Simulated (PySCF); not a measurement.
**Vertical excitation energies**

Species: N-methylvaleramide, C6H13NO.
Atom-mapped SMILES: `[CH3:1][CH2:2][CH2:3][CH2:4][C:5](=[O:6])[NH:7][CH3:8]` (hydrogens: H9, H10, H11 on C1; H12, H13 on C2; H14, H15 on C3; H16, H17 on C4; H18 on N7; H19, H20, H21 on C8)

The calculation used TDDFT B3LYP/def2-SVPD, vertical, gas phase, core orbitals frozen in the response in PySCF 2.14.0, density-fitted response routines. One conformer (not necessarily the lowest) at the PBE0-D3(BJ)/def2-SVP geometry, without solvent, vibrations or thermal averaging. Torsions of this conformer, `[CH3:1][CH2:2][CH2:3][CH2:4][C:5](=[O:6])[NH:7][CH3:8]`: C1–C2–C3–C4 180°, C2–C3–C4–C5 -174°, C3–C4–C5–O6 14°, C4–C5–N7–C8 -178°.

```csv
state,E (eV),E (kJ/mol),λ (nm),f,|μ| (D),"main configurations (H = HOMO, L = LUMO)"
S1,5.75,555,215.7,0.0005,0.14,H→L+1 (92%)
S2,6.28,606,197.4,0.0004,0.13,H-1→L (95%)
S3,6.39,616,194.1,0.0057,0.49,H→L (96%)
S4,6.96,672,178.1,0.116,2.09,"H-1→L+1 (68%), H→L+2 (21%)"
S5,7.12,687,174.2,0.019,0.83,"H→L+2 (60%), H-1→L+1 (13%), H→L+3 (8%)"
S6,7.20,695,172.2,0.0071,0.51,"H-1→L+2 (66%), H→L+3 (18%)"
```

The lowest singlet comes at 216 nm (555 kJ/mol) in the ultraviolet; it is dark (f under 0.0005); its leading configuration is HOMO→LUMO+1 (92%). The strongest level in the table is S4 at 6.96 eV (178 nm, f = 0.116). S1 has the pattern of n→π* at C=O. The oscillator strengths of these states sum to 0.148; summed over the whole spectrum of an exact calculation they would give the number of electrons, 64 (Thomas–Reiche–Kuhn). The listed states span 1.45 eV, and the widest gap between neighbours is 0.57 eV (S3 to S4). Of the 6 states listed, 2 reach f = 0.01 and 2 stay under 0.0005. Singlets were solved by full linear response.

Timing: the TDDFT B3LYP/def2-SVPD run behind this (21 atoms in its input) took 86 s on one thread (processor not recorded).
